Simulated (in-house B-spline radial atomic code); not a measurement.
Results of a calculation; reference values are marked as such.
# Extrapolating the RPA correlation energy in partial waves: Lr III (Lr2+)

All-electron RPA on PBE orbitals from a B-spline radial code for spherical atoms, scalar-relativistic (spin-free one-electron X2C), finite nucleus, configuration [Rn] 5f14 7s1, highest spin. Without the two-electron picture change, the correlation of inner shells comes somewhat too large for so heavy an element. RPA overbinds a lone outer s electron by self-correlation, and G0W0 tends to as well. With empty states up to angular momentum L the sums are:

```json
{"L": "5", "E_c(L) (hartree)": "-8.318134"}
{"L": "6", "E_c(L) (hartree)": "-8.947352"}
{"L": "7", "E_c(L) (hartree)": "-9.286240"}
```

For large l each further wave adds A/(l + 1/2)⁴, because the basis must build the cusp where two electrons meet.

(1) Estimate the limit from L = 6 and L = 7.

(2) How good is the estimate?

Answers

(1) Wave 7 adds -0.338888, against a sum of (l + 1/2)⁻⁴ of 3.16049e-04, so A = -1072.3. The sum over l > 7 is ζ(4, 8.5) = 6.4602e-04, close to 1/(3 × 8³) = 6.5104e-04. The tail is -0.692707 and the limit -9.97895 hartree.

(2) A run to L = 11 sums to -9.71791 and extrapolates to -9.87303 hartree, 17.93 millihartree from the run before, so it has not settled and is itself too deep. The estimate differs from that by -105.91 millihartree, while the bare sum at L = 7 misses 586.8 millihartree (5.9 %).

Run times: 7 timed runs behind this took 15 to 30 s of wall time each (median 20 s), on one thread (processor not recorded).
